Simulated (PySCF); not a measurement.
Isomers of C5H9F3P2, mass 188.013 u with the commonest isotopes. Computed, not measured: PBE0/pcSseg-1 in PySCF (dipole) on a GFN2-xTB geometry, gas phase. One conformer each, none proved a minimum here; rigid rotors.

Problem. Order these by rotational constant C, largest first.
A. `CC(C)(C)/P=P/C(F)(F)F`
B. `[CH3:1][CH:2]([CH3:3])[CH2:4]/[P:5]=[P:6]\[C:7]([F:8])([F:9])[F:10]` with C1–C2–C4–P5 -172°, C2–C4–P5–P6 -173°
C. `[F:1][C:2]([F:3])([F:4])[P:5]([CH2:6][PH2:7])[CH:8]1[CH2:9][CH2:10]1` with C2–P5–C6–P7 176°, P5–C6–P7–H -50° and 42°, C2–P5–C8–C9 153°
D. `[CH2:1]=[CH:2][P:3]([CH2:4][CH2:5][PH2:6])[C:7]([F:8])([F:9])[F:10]` with C1–C2–P3–C4 -172°, C2–P3–C4–C5 -175°, P3–C4–C5–P6 -179°, C4–C5–P6–H 170° and 77°
E. `[CH3:1][P:2]([CH2:3][CH2:4][PH2:5])[C:6]([F:7])=[C:8]([F:9])[F:10]` with C1–P2–C3–C4 71°, P2–C3–C4–P5 51°, C3–C4–P5–H 34° and -58°, C1–P2–C6–F7 -13°
F. `[CH3:1][P:2]([CH3:3])[CH2:4]/[P:5]=[CH:6]\[C:7]([F:8])([F:9])[F:10]` with C1–P2–C4–P5 78°, P2–C4–P5–C6 85°

Solution. C (526.9 MHz), F (515.8 MHz), A (483.7 MHz), B (463.4 MHz), D (449.4 MHz), E (428.0 MHz).

Problem. Order these by dipole moment, smallest first.
A. `[CH3:1][CH:2]([CH3:3])[CH2:4]/[P:5]=[P:6]\[C:7]([F:8])([F:9])[F:10]` with C1–C2–C4–P5 -172°, C2–C4–P5–P6 -173°
B. `CC(C)(C)/P=P/C(F)(F)F`
C. `[CH3:1][P:2]([CH3:3])[CH2:4]/[P:5]=[CH:6]\[C:7]([F:8])([F:9])[F:10]` with C1–P2–C4–P5 78°, P2–C4–P5–C6 85°
D. `[F:1][C:2]([F:3])([F:4])[P:5]([CH2:6][PH2:7])[CH:8]1[CH2:9][CH2:10]1` with C2–P5–C6–P7 176°, P5–C6–P7–H -50° and 42°, C2–P5–C8–C9 153°
E. `[CH2:1]=[CH:2][P:3]([CH2:4][CH2:5][PH2:6])[C:7]([F:8])([F:9])[F:10]` with C1–C2–P3–C4 -172°, C2–P3–C4–C5 -175°, P3–C4–C5–P6 -179°, C4–C5–P6–H 170° and 77°
F. `[CH3:1][P:2]([CH2:3][CH2:4][PH2:5])[C:6]([F:7])=[C:8]([F:9])[F:10]` with C1–P2–C3–C4 71°, P2–C3–C4–P5 51°, C3–C4–P5–H 34° and -58°, C1–P2–C6–F7 -13°

Solution. F (1.66 D), D (2.17 D), E (2.29 D), A (2.56 D), C (2.75 D), B (3.79 D).

Problem. Order these by radius of gyration √(Σ m r²/M), smallest first.
A. `[CH2:1]=[CH:2][P:3]([CH2:4][CH2:5][PH2:6])[C:7]([F:8])([F:9])[F:10]` with C1–C2–P3–C4 -172°, C2–P3–C4–C5 -175°, P3–C4–C5–P6 -179°, C4–C5–P6–H 170° and 77°
B. `[CH3:1][P:2]([CH2:3][CH2:4][PH2:5])[C:6]([F:7])=[C:8]([F:9])[F:10]` with C1–P2–C3–C4 71°, P2–C3–C4–P5 51°, C3–C4–P5–H 34° and -58°, C1–P2–C6–F7 -13°
C. `CC(C)(C)/P=P/C(F)(F)F`
D. `[F:1][C:2]([F:3])([F:4])[P:5]([CH2:6][PH2:7])[CH:8]1[CH2:9][CH2:10]1` with C2–P5–C6–P7 176°, P5–C6–P7–H -50° and 42°, C2–P5–C8–C9 153°
E. `[CH3:1][P:2]([CH3:3])[CH2:4]/[P:5]=[CH:6]\[C:7]([F:8])([F:9])[F:10]` with C1–P2–C4–P5 78°, P2–C4–P5–C6 85°

Solution. D (2.337 Å), E (2.378 Å), C (2.467 Å), A (2.526 Å), B (2.567 Å).

| SMILES | point group | Ia (u·Å²) | Ib (u·Å²) | Ic (u·Å²) | κ | μa (D) | μb (D) | μc (D) |
| --- | --- | --- | --- | --- | --- | --- | --- | --- |
| C=CP(CCP)C(F)(F)F | C1 | 336.02 | 938.64 | 1124.65 | -0.83 | 0.27 | 2.20 | 0.56 |
| CC(C)(C)/P=P/C(F)(F)F | Cs | 231.12 | 1012.66 | 1044.91 | -0.98 | 3.74 | 0.61 | 0.00 |
| CC[C@@H](C)/P=P/C(F)(F)F | C1 | 278.88 | 957.08 | 1030.41 | -0.94 | 3.75 | 0.34 | 0.32 |
| CP(CCP)C(F)=C(F)F | C1 | 311.15 | 985.21 | 1180.66 | -0.86 | 0.69 | 0.90 | 1.21 |
| CP(C)C/P=C\C(F)(F)F | C1 | 311.52 | 834.86 | 979.75 | -0.84 | 2.42 | 0.89 | 0.95 |
| FC(F)(F)P(CP)C1CC1 | C1 | 434.01 | 659.96 | 959.24 | -0.25 | 1.27 | 1.72 | 0.37 |
| CC(C)C/P=P\C(F)(F)F | C1 | 312.55 | 930.06 | 1090.51 | -0.86 | 2.50 | 0.54 | 0.17 |

Time and hardware: 7 timed runs behind this (PBE0/pcSseg-1 NMR shielding; inputs of 19 atoms) took 41 s to 1.9 min of wall time each (median 69 s), on one thread of various Arm Neoverse and Intel Xeon processors (where recorded). Some hosts were shared, so the times are rough.
